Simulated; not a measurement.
Consider the ligand exchange at a B–C bond: `NB(F)[CH2][GeH3]` + NH₃ → `NB(N)F` + `[CH3][GeH3]`.

Gas-phase electronic energies from the program, PBE0-D4/def2-TZVP geometries. CBS: MP2 limit from def2 TZ/QZ plus the TZ coupled-cluster correction, frozen cores. This one scheme is used for every species. DFT in def2-TZVPP. For Ge outer-core shells are correlated without core-valence functions, which leaves a few kJ/mol of doubt a bond. Scalar relativity is left out up to krypton. One conformer a species, not always the lowest.

```tsv
level	ΔE (kcal/mol)
B2PLYP	-18.9
SCS-MP2/def2-TZVPP	-17.8
```

Task: What does CCSD(T)/CBS give? (Estimate.)

Result: The calculation gave: -17.1 kcal/mol. The listed levels differ from it by -1.8, -0.7 kcal/mol.

Largest T1 diagnostic among the species: 0.011.

From PBE to PBE0 (25 % exact exchange), in def2-TZVPP and without D4, ΔE moves by −0.8 kcal/mol. The D4 term adds +1.3 kcal/mol with B3LYP and +0.8 kcal/mol with PBE0; it sums over pairs of atoms, weighted by their polarisabilities, and B3LYP, whose exchange is more repulsive, gets the larger term. In def2-TZVPP, CCSD(T) changes the Hartree–Fock value by +4.5 kcal/mol (the triples alone add +0.7 kcal/mol) and MP2 changes it by +4.4 kcal/mol.

B3LYP here is the variant with VWN-RPA as its local correlation; programs differ in this.

CCSD(T)/CBS has its own doubt, a few kJ/mol and more with outer-core shells, so smaller differences from it don't rank the levels.

Wall times of runs on species here (4 to 12 atoms): PBE0-D4/def2-TZVPP single point (4 runs), 0.46 to 4.7 s each on 2 to 4 threads; PBE0-D4/def2-TZVP vibrational analysis (3 runs), 7.5 to 84 s each on 2 threads. They ran on AMD EPYC 7R13 or Arm Neoverse V1 (where recorded). Some hosts were shared, so the times are rough. The program was a development build.
